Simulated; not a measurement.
Species: Fl. Configuration: [Rn] 5f14 6d10 7s2 7p2 (a chosen configuration; the ground configuration is not known). Method: Dirac Kohn-Sham, BLYP, spin-unpolarised, spherical densities, finite nucleus; open shells fill j = l - 1/2 first; Fermi nuclear charge, rms radius 6.1 fm (estimated from 0.836 A^(1/3) + 0.57 fm); computed with a radial shooting solver on a logarithmic mesh with Libxc functionals.

Unscreened Slater integrals over Kohn-Sham orbitals (cm^-1). Large and small components are both included. Empty in this configuration: 7p3/2.

integral          value
F0(7p1/2,7p1/2)   69993
F0(7p1/2,6d5/2)   84349
G3(7p1/2,6d5/2)   18429
F0(7p1/2,7s1/2)   77770
G1(7p1/2,7s1/2)   50058
F0(7p1/2,6d3/2)   85558
G1(7p1/2,6d3/2)   21787
F0(7p1/2,7p3/2)   53263
G2(7p1/2,7p3/2)   21365
F0(6d5/2,6d5/2)  122660
F2(6d5/2,6d5/2)   64868
F4(6d5/2,6d5/2)   43435
F0(6d5/2,7s1/2)  100530
G2(6d5/2,7s1/2)   36116
F0(6d5/2,6d3/2)  127250
F2(6d5/2,6d3/2)   67195
G2(6d5/2,6d3/2)   66748
G4(6d5/2,6d3/2)   44825
F0(6d5/2,7p3/2)   58131
F2(6d5/2,7p3/2)   15556
G1(6d5/2,7p3/2)  6412.3
G3(6d5/2,7p3/2)  4941.6
F0(7s1/2,7s1/2)   89169
F0(7s1/2,6d3/2)  102670
G2(7s1/2,6d3/2)   31573
F0(7s1/2,7p3/2)   56192
G1(7s1/2,7p3/2)   19163
F0(6d3/2,6d3/2)  132450
F2(6d3/2,6d3/2)   70448
F0(6d3/2,7p3/2)   58492
F2(6d3/2,7p3/2)   14199
G1(6d3/2,7p3/2)  4562.0
G3(6d3/2,7p3/2)  3791.0
F0(7p3/2,7p3/2)   44941
F2(7p3/2,7p3/2)   22937

The calculation behind this took 0.29 s on one thread (processor not recorded).
